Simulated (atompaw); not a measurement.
# Plane-wave convergence, PAW (atompaw) potential for actinium

- Element: Ac (Z = 89)
- Generator: atompaw 4.2.0.5
- Type: PAW
- Functional: LDA (PW92)
- Relativity: scalar-relativistic
- Frozen core: [Rn]
- Valence charge: 3
- Reference configuration: 5f0 6d1 7s1 7p0 (charge +1)
- Partial waves: 7s (bound): rc 3.00 bohr; 7s channel at 0.25 Ry: rc 3.00 bohr; 7p (bound, empty): rc 3.00 bohr; 7p channel at 0.65 Ry: rc 3.00 bohr; 6d (bound): rc 3.00 bohr; 6d channel at 3.35 Ry: rc 3.00 bohr; 5f (bound, empty): rc 2.40 bohr; 5f channel at 3.65 Ry: rc 3.00 bohr
- Local potential: ultrasoft scheme with l = 4 at -0.5 Ry, radius 2.40 bohr
- Core correction: smooth core density matched at 2.85 bohr
- Augmentation charge: besselshape compensation charge, radius 3.00 bohr; PAW radius 3.00 bohr; waves and projectors: custom polynom vanderbiltortho

The pseudo-atom Hamiltonian at the reference potential is diagonalised in spherical Bessel functions j_l(qr) that vanish at 20 bohr, with q² up to the cutoff. All-electron valence levels (Ry): 7s -0.6558, 7p -0.3883, 6d -0.5614, 5f -0.4273.

Question: How do the lowest levels (Ry) of each channel move with the cutoff, and are there ghosts?

Answer:

```json
{"cutoff (Ry)": "8", "s #1": "-3.6461", "s #2": "-0.6555", "s #3": "-0.1999", "p #1": "-1.9208", "p #2": "-0.3881", "p #3": "-0.1234", "d #1": "-0.5609", "f #1": "-0.0809", "f #2": "0.0191", "Σ f·Δε (mRy)": "0.8"}
{"cutoff (Ry)": "10", "s #1": "-3.6466", "s #2": "-0.6557", "s #3": "-0.2000", "p #1": "-1.9229", "p #2": "-0.3882", "p #3": "-0.1234", "d #1": "-0.5613", "f #1": "-0.0897", "f #2": "-0.0254", "Σ f·Δε (mRy)": "0.3"}
{"cutoff (Ry)": "12", "s #1": "-3.6467", "s #2": "-0.6558", "s #3": "-0.2000", "p #1": "-1.9230", "p #2": "-0.3882", "p #3": "-0.1234", "d #1": "-0.5613", "f #1": "-0.3104", "f #2": "-0.0772", "Σ f·Δε (mRy)": "0.2"}
{"cutoff (Ry)": "400", "s #1": "-3.6479", "s #2": "-0.6558", "s #3": "-0.2000", "p #1": "-1.9232", "p #2": "-0.3883", "p #3": "-0.1235", "d #1": "-0.5614", "f #1": "-0.4273", "f #2": "-0.0805", "Σ f·Δε (mRy)": "0.0"}
```

Result: ghost states, extra bound levels that the all-electron valence spectrum of the same l lacks: s at -49.6 eV, p at -26.2 eV (a true bound ghost makes a file unfit for plane-wave use); 10 mRy is reached at 8 Ry and 1 mRy at 8 Ry.

The cutoffs count occupied waves only; the empty 5f level needs 18 Ry at the loose tolerance.

Cost: the atompaw run behind this needed 21 s on one thread (processor not recorded).
